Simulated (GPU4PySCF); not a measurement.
Hf(Cp)2(Cl)2 (C10H10Cl2Hf), SMILES [Cl][Hf+2][Cl].c1cc[cH-]c1.c1cc[cH-]c1 (of its parts, which are bonded in the computed structure), neutral, multiplicity 1.

Geometry optimised at ωB97X-D3(BJ)/def2-TZVP. The spin state was assumed, not searched. The isomer is the one that the SMILES or the coordinates give; other isomers of the formula were not compared. The def2 effective core potentials stand for the cores of Hf; spin–orbit coupling is left out.

Calculation: PBE/def2-TZVPD run with GPU4PySCF.

Isolated molecule, no solvent.

| Property | Value |
|---|---|
| total energy | -1355.02272 hartree |
| highest occupied level | -5.96 eV |
| lowest empty level | -2.38 eV |
| orbital gap | 3.59 eV |
| dipole moment | 4.23 D |
| quadrupole, principal values (traceless, Buckingham form, about the centre of nuclear charge) | -1.59, -0.41, 2.00 D·Å |
| mean static polarisability | 169.6 bohr³ (25.13 Å³) |
| polarisability, principal values | 166.5, 167.3, 174.8 bohr³ |
